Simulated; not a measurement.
## Which method gave which barrier?

Saddle point of CH6O2Si, closed shell (CH₆O₂Si ([CH3][SiH]([OH])[OH]) → SiH₂O₂ ([OH][Si][OH]) + CH₄; bonds formed: C2–H3; bonds broken: Si1–C2, Si1–H3), PBE0-D4/def2-TZVP structure:

```
10
angstrom
Si -0.5711 0.8866 -0.0101
C 0.7554 -0.6727 0.7192
H 0.2605 0.7546 1.2273
O -1.9055 -0.0655 -0.1429
O 0.2356 0.9920 -1.4564
H 0.2564 -1.3255 1.4328
H 0.7781 -1.1055 -0.2884
H 1.7773 -0.4442 1.0213
H -1.8063 -0.8808 -0.6433
H 0.2196 1.8610 -1.8595
```

Basis: def2-TZVPP, with def2-QZVPP for the basis limit; cores frozen in the correlated methods. Extrapolation: Hartree–Fock as exp(−7.88 √X), correlation as X^−2.97. Four methods, as single points on the PBE0-D4 structures, gave these electronic barriers from the start structure: 77.75, 82.18, 87.40, 107.26 kcal/mol.

Question: The methods were, in alphabetical order, BLYP-D4, CCSD(T), HF, r2SCAN-D4. Which gave which? (Judge from chemistry; the calculation decides.)

Answer: The calculation gives: BLYP-D4 77.75; r2SCAN-D4 82.18; CCSD(T) 87.40; HF 107.26 kcal/mol. For comparison, CCSD(T) at an estimated basis limit (MP2 extrapolated from triple and quadruple zeta, plus CCSD(T) − MP2 in triple zeta) gives 87.02 kcal/mol.

No T1 diagnostic of these runs exceeds 0.014. The restricted Hartree–Fock reference is unstable towards an unrestricted one at one or more of these structures.

Losses and insertions of silylenes and their heavier kin drive the gas-phase chemistry of silicon and germanium vapour deposition.

Labels in which every atom is bracketed show which atoms are joined, not bond orders.

For scale, one of the runs: CCSD(T)/def2-TZVPP, 219 basis functions, launched by `dft run in.yaml --threads 4 --pin off --events-out ev --progress --plain --max-ram 9574MiB`. Hardware: 4 CPU threads of an Arm Neoverse V1, shared host. Wall time 66 s; peak host memory 3.4 GiB.
